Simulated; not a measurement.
Fractional charge and spin in the 6p shell of lawrencium: the spin-up occupation runs from 2 to 3 and the spin-down occupation from 2 to 3; the fullest corner is Lr2+, [Hg] 5f14 7s(up 0.5, down 0.5) 6p(up 3, down 3). Method: scalar-relativistic Kohn-Sham, PBE, spin-polarised, spherical densities, finite nucleus; Fermi nuclear charge, rms radius of each element as measured or else 0.836 A^(1/3) + 0.57 fm; computed with a radial shooting solver on a logarithmic mesh with Libxc functionals. Energy (eV) minus the two flat planes that join the four corners (they meet along the diagonal where the two added fractions sum to one electron); zero is where a piecewise linear energy would lie.

down \ up,2,2.25,2.5,2.75,3
2,0.000,-1.279,-1.700,-1.271,0.000
2.25,-1.279,-1.649,-1.171,0.148,-1.217
2.5,-1.700,-1.171,0.197,-1.120,-1.616
2.75,-1.271,0.148,-1.120,-1.568,-1.207
3,0.000,-1.217,-1.616,-1.207,0.000

Corners above the fullest one (they belong to Lr3+ and the next ion): (up 3, down 2) 52.539 eV, (up 2, down 3) 52.539 eV, (up 2, down 2) 119.14 eV. With half an added electron in each spin the energy lies 0.197 eV from the planes, and with half an added electron in spin up alone -1.700 eV. The planes are only a guide here: the flat-plane condition holds for ground states with one frontier orbital, while this shell lies below other occupied shells, so the corners above the fullest one are inner-hole states and not the ground states of those ions.

Cost: 15 timed runs behind this needed 0.3 to 0.31 s of wall time each (median 0.3 s), on one thread (processor not recorded).
